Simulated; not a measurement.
Reactions of ClH$_{7}$N$_{2}$OSi$_{2}$ (`N[SiH2]O[SiH](N)Cl`).

Calculated with an electronic-structure code (gas phase, PBE0-D4/def2-TZVP geometries, no zero-point term in ΔE). CCSD(T)/CBS adds triple-zeta CCSD(T) − MP2 to the extrapolated MP2 energy (def2 sets, frozen cores). This one scheme is used for every species. DFT in def2-TZVPP. Elements past krypton have def2 core potentials. For I outer-core shells are correlated without core-valence functions, which leaves a few kJ/mol of doubt a bond. Each species was taken in one conformer, which may not be the lowest.

```csv
reaction,CCSD(T)/CBS(def2) (kJ/mol)
`N[SiH2]O[SiH](N)Cl` + `O[SiH2]F` → `N[SiH2][SiH](O)F` + `N[SiH](O)Cl`,?
`N[SiH2]O[SiH](N)Cl` + HI → `N[SiH2]I` + `N[SiH](O)Cl`,28
`N[SiH2]O[SiH](N)Cl` + `OCCO[SiH3]` → `N[Si@H](Cl)O[Si@@H](N)O` + `CCO[SiH3]`,-200
`N[SiH2]O[SiH](N)Cl` + `NCN` → `NCN[SiH2]N` + `N[SiH](O)Cl`,64
`N[SiH2]O[SiH](N)Cl` + H₂S → `N[SiH2]S` + `N[SiH](O)Cl`,?
`N[SiH2]O[SiH](N)Cl` + NH₃ → `N[SiH2]N` + `N[SiH](O)Cl`,66
`N[SiH2]O[SiH](N)Cl` + `N[SiH](N)O` → `N[SiH2]N[SiH](N)O` + `N[SiH](O)Cl`,46
```

**Question.** Fill in the missing values. (An estimate is asked.)

**Answer.** Computed: `N[SiH2]O[SiH](N)Cl` + `O[SiH2]F` → `N[SiH2][SiH](O)F` + `N[SiH](O)Cl`: +146.7 kJ/mol; `N[SiH2]O[SiH](N)Cl` + H₂S → `N[SiH2]S` + `N[SiH](O)Cl`: +63.5 kJ/mol.

Largest T1 diagnostic: 0.012, for `N[SiH2][SiH](O)F`.

Wall times of runs on species here (2 to 15 atoms): PBE0-D4/def2-TZVPP single point (17 runs), 0.25 to 5 s each on 2 to 4 threads, plus one NVIDIA H100 GPU for 3 of the runs; PBE0-D4/def2-TZVP vibrational analysis (11 runs), 2.9 s to 2.7 min each on 2 to 4 threads. They ran on various AMD EPYC and Arm Neoverse processors (where recorded). Some hosts and some GPUs were shared with other jobs. The program was a development build.
